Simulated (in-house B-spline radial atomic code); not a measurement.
Po⁶⁺. Computed with a B-spline radial atomic code. Model: all-electron spherical atom, spin shells full or empty, radial basis limit, no spin-orbit coupling, Breit or QED, empty-state partial waves extrapolated as (l+1/2)^-4, RPA, G0W0 and static COHSEX of the highest shell as one setting changes (uncorrelated shells keep exact exchange).

Without the two-electron picture change, core correlation of heavy ions comes too large.

Given: element Po; charge 6; filled core Xe; hamiltonian one-electron scalar X2C; mean-field start r2SCAN; highest l of empty states 9; nuclear rms radius 5.5628 fm; highest mean-field shell 5d.

Shell: 4f 7 7, 5d 5 5 (electrons up and down).

| lowest nl shells left uncorrelated | RPA correlation energy (hartree) | G0W0 level (eV) | G0W0 minus most complete (meV) | COHSEX level (eV) | linearised minus solved G0W0 (meV) |
| --- | --- | --- | --- | --- | --- |
| 0 | -7.0489 | -110.88 | 0 | -114.32 | -19.4 |
| 1 | -6.7952 | -110.88 | 0.1 | -114.32 | -19.4 |
| 2 | -6.5778 | -110.88 | 1 | -114.32 | -19.4 |
| 3 | -5.9505 | -110.88 | 2.8 | -114.33 | -19.3 |
| 4 | ? | ? | ? | ? | ? |
| 5 | -5.1251 | -110.87 | 8.5 | -114.32 | -19.3 |
| 6 | -4.0863 | -110.86 | 22.4 | -114.29 | -19.2 |
| 7 | -3.8966 | -110.86 | 20.1 | -114.29 | -19.3 |
| 8 | -3.3292 | -110.87 | 9.1 | -114.29 | -19.3 |
| 9 | ? | ? | ? | ? | ? |
| 10 | -1.0143 | -110.72 | 159.5 | -113.87 | -18.7 |
| 11 | -0.88116 | -110.75 | 135.4 | -113.87 | -18.9 |
| 12 | -0.49867 | -111.25 | -363.7 | -114.33 | -21.1 |

Problem. What follows for lowest nl shells left uncorrelated = 4?

Solution. RPA correlation energy -5.749 hartree; G0W0 level -110.88 eV; G0W0 minus most complete 4.2 meV; COHSEX level -114.32 eV; linearised minus solved G0W0 -19.3 meV.

Problem. What follows for lowest nl shells left uncorrelated = 9?

Solution. RPA correlation energy -2.3707 hartree; G0W0 level -110.98 eV; G0W0 minus most complete -97.7 meV; COHSEX level -114.45 eV; linearised minus solved G0W0 -19.8 meV.

Timing: 13 timed runs behind this took 1.7 to 6.4 s of wall time each (median 4 s), on one thread of Arm Neoverse N1. The hosts were shared, so the times are rough.
